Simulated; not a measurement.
Mean bond length (Å) of eight silicon and germanium compounds: PBE-D3(BJ) beside PBE0-D3(BJ), computed with an electronic-structure code for isolated molecules in the bases named; differences from unrounded values. The eight are the first of their class met in an unordered collection, after screening for sound electronic states; none was chosen by its value. Each level has its own optimised geometry.

| molecule | basis | PBE0-D3(BJ) | PBE-D3(BJ) | difference |
|---|---|---|---|---|
| Si(CF3)(OH)3 (CH3F3O3Si), SMILES O[Si](O)(C(F)(F)F)O | def2-SVP | 1.376 | 1.391 | 0.016 |
| C₂H₅ClF₂Si, SMILES CC(F)(F)[SiH2]Cl | def2-SVP | 1.450 | 1.462 | 0.012 |
| CH9NSi4, SMILES [SiH3][Si@H]1[SiH2]C=N[SiH2]1 | def2-SVP | 1.673 | (withheld) | (withheld) |
| C2H11FSi3, SMILES C([SiH2][SiH2]F)C[SiH3] | def2-SVP | 1.512 | (withheld) | (withheld) |
| C4H10Si2, SMILES C[Si@H]1C=CC[SiH2]1 | def2-SVP | 1.442 | (withheld) | (withheld) |
| CH12OSi4, SMILES O[Si@H](C[SiH3])[SiH2][SiH3] | def2-SVP | 1.575 | 1.585 | 0.011 |
| C3H7NOSi, SMILES C#CCN[SiH2]O | def2-SVP | 1.315 | 1.326 | 0.011 |
| C₃H₄F₂Si, SMILES C#CC(F)(F)[SiH3] | def2-SVP | 1.431 | 1.442 | 0.011 |

Task: Some entries are withheld; supply them. (Estimate from the structure and the level; the computed values follow.)

Result: 
- CH9NSi4, SMILES [SiH3][Si@H]1[SiH2]C=N[SiH2]1, PBE-D3(BJ): 1.684
- CH9NSi4, SMILES [SiH3][Si@H]1[SiH2]C=N[SiH2]1, difference: 0.011
- C2H11FSi3, SMILES C([SiH2][SiH2]F)C[SiH3], PBE-D3(BJ): 1.522
- C2H11FSi3, SMILES C([SiH2][SiH2]F)C[SiH3], difference: 0.010
- C4H10Si2, SMILES C[Si@H]1C=CC[SiH2]1, PBE-D3(BJ): 1.451
- C4H10Si2, SMILES C[Si@H]1C=CC[SiH2]1, difference: 0.009

PBE-D3(BJ) lies below PBE0-D3(BJ) in 0 and above it in 8 of the eight; the mean signed difference is 0.011 and the largest 0.016 Å.
